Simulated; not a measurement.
All-electron atom: Kr II in [Ar] 3d8 4s2 4p5 4d2 (not the ground configuration).

Calculated with a radial shooting solver on a logarithmic mesh with Libxc functionals: scalar-relativistic Kohn-Sham, BP86, spin-unpolarised, spherical densities, finite nucleus; Fermi nuclear charge, rms radius 4.1884 fm.

Energy parts (eV):
total: -75719.245
kinetic: 77460.407
electron-nucleus: -181197.218
Hartree: 30601.979
exchange-correlation: -2584.413

Orbitals (lengths in bohr, moments of r in powers of bohr; <r^-3> diverges for s and p1/2; r(90%) holds 90 % of the orbital's charge):
orbital  occ.  eigenvalue (eV)  <r^-3>   <1/r>  r(90%)      <r>
1s          2        -14217.87       -   36.77  0.0742  0.04149
2s          2        -1923.656       -   8.166   0.284   0.1835
2p          6        -1707.516    1495   7.985   0.261   0.1601
3s          2        -312.0781       -   2.752   0.772   0.5212
3p          6        -242.9113   233.6   2.609   0.800   0.5276
3d          8        -129.2725   29.48   2.370   0.847   0.5248
4s          2         -45.2380       -  0.9601    2.05    1.404
4p          5         -28.4668   28.42  0.8314    2.39    1.602
5s          0          -7.8977       -  0.3248    5.73    3.940
4d          2          -7.1268   1.420  0.5020    4.31    2.660
5p          0          -5.0440   2.781  0.2582    7.23    4.930

The highest occupied level is 4d at -7.127 eV. The configuration is held as typed, so some empty levels lie below it. Summed over all electrons, <r^2> = 41.95 bohr^2, which gives a Langevin (diamagnetic) susceptibility term of -33.2 x 10^-6 cm^3/mol. The density falls to 0.001 e/bohr^3 at r = 4.23 bohr.

The calculation behind this took 0.12 s of wall time on one thread of Intel Xeon Platinum 8488C. The host was shared with other jobs, which can slow a run.
